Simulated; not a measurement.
Kinetic energies: the exact non-interacting value of the Kohn-Sham orbitals and orbital-free approximations, in hartree. Species: Lu2+ [Xe] 4f14 6s1; Hs2+ [Rn] 5f14 6d5 7s1; Ga3+ [Ar] 3d10; Hg [Hg]. Calculated with a radial shooting solver on a logarithmic mesh with Libxc functionals: non-relativistic Kohn-Sham, PBE, spin-polarised, spherical densities, point nucleus. Every spin shell is full or empty, so the densities are truly spherical. Functionals are evaluated on that one density, not self-consistently.

functional         Lu2+     Hs2+     Ga3+       Hg
exact           13851.1  37552.0  1921.22  18408.3
Thomas-Fermi      13178    35984   1800.9    17558
von Weizsacker   5111.9    12012   938.83   6517.1
TF + vW           18290    47996   2739.7    24075
TF + vW/9         13746    37318   1905.2    18282
TF + vW/5         14200    38386   1988.6    18861
LC94              13845    37569   1919.7    18411
APBEK             13849    37573   1921.4    18416
revAPBEK          13870    37617   1925.9    18441
Perdew 92         13747    37321   1905.4    18283
Thakkar           13740    37233   1910.9    18264
Pearson           13722    37272   1897.1    18254
LKT               16152    42895   2365.5    21336
PG1               15646    41706   2273.2    20691
DePristo-Kress    13817    37479   1918.0    18371
Ernzerhof         13777    37385   1912.6    18320

Run times: 4 timed runs behind this took 0.23 to 0.53 s of wall time each, on one thread (processor not recorded).
